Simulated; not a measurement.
Cost against result

Saddle point of C$_{2}$H$_{7}$AlClN, closed shell (C₂H₇AlClN ([CH3][NH][Al]([CH3])[Cl]) → CH₂AlCl ([CH2][Al][Cl]) + CH₅N ([CH3][NH2]) (still joined by a long Al–N bond); bonds formed: N2–H5; bonds broken: C4–H5; bonds weakened to dative contacts: Al1–N2), PBE0-D4/def2-TZVP structure:

```xyz
12
angstrom
Al -1.2296 0.2334 0.6679
N -0.0209 -0.5117 -0.6330
C 1.1599 -1.2249 -0.1588
C -0.6783 1.9160 0.1305
H 0.1491 0.7243 -0.5232
Cl -1.8397 -1.0798 2.1889
H -0.3374 -0.8626 -1.5282
H 0.9235 -2.2368 0.1782
H 1.9318 -1.2783 -0.9303
H 1.5812 -0.6814 0.6927
H -1.0443 2.2135 -0.8597
H -0.5953 2.7883 0.7752
```

Barriers are electronic and count from the start structure reached by relaxing down the imaginary mode.

Basis: as named in each row; cores frozen in the correlated methods. B3LYP uses VWN-RPA correlation. Extrapolation: Hartree–Fock as exp(−7.88 √X), correlation as X^−2.97.

Times are rough, for one single point on 8 threads of a shared host (Arm Neoverse V1).

The estimate by CCSD(T) at an estimated basis limit (MP2 extrapolated from triple and quadruple zeta, plus CCSD(T) − MP2 in triple zeta) is 72.40 kcal/mol.

```csv
method,basis,time (s),barrier (kcal/mol),method less estimate
HF,STO-3G,under 1,124.93,52.54
PBE-D4,STO-3G,under 1,85.09,12.69
SPW92,def2-SVP,under 1,59.06,-13.34
B3LYP-D4,6-31G,under 1,72.07,-0.32
PBE-D4,def2-SVP,under 1,63.42,-8.97
PBE0-D4,def2-SVP,under 1,68.85,-3.55
SPW92,def2-TZVPP,1,59.78,-12.61
PBE-D4,def2-TZVPP,2,64.09,-8.30
BLYP-D4,def2-TZVPP,2,67.24,-5.15
BHLYP-D4,def2-TZVPP,2,77.17,4.78
B3LYP-D4,def2-TZVPP,2,71.22,-1.18
PBE0-D4,def2-TZVPP,2,69.15,-3.25
CAM-B3LYP-D4,def2-TZVPP,2,73.74,1.35
wB97M-V,def2-SVP,3,71.75,-0.65
r2SCAN-D4,def2-TZVPP,3,68.51,-3.89
CCSD(T),def2-SVP,4,73.68,1.29
r2SCAN0-D4,def2-TZVPP,4,71.79,-0.61
B2PLYP,def2-TZVPP,4,72.37,-0.03
PBE-QIDH,def2-TZVPP,4,72.52,0.12
RPA on PBE,def2-TZVPP,4,71.26,-1.14
wB97X-V,def2-TZVPP,6,74.25,1.85
B97M-V,def2-TZVPP,7,71.94,-0.45
wB97M-V,def2-TZVPP,7,72.40,0.00
MP2,def2-QZVPP,18,71.52,-0.87
CCSD(T),def2-TZVPP,120,72.45,0.05
```

All methods are single points on the PBE0-D4 structures.

No T1 diagnostic of these runs exceeds 0.013.

Labels in which every atom is bracketed show which atoms are joined, not bond orders.
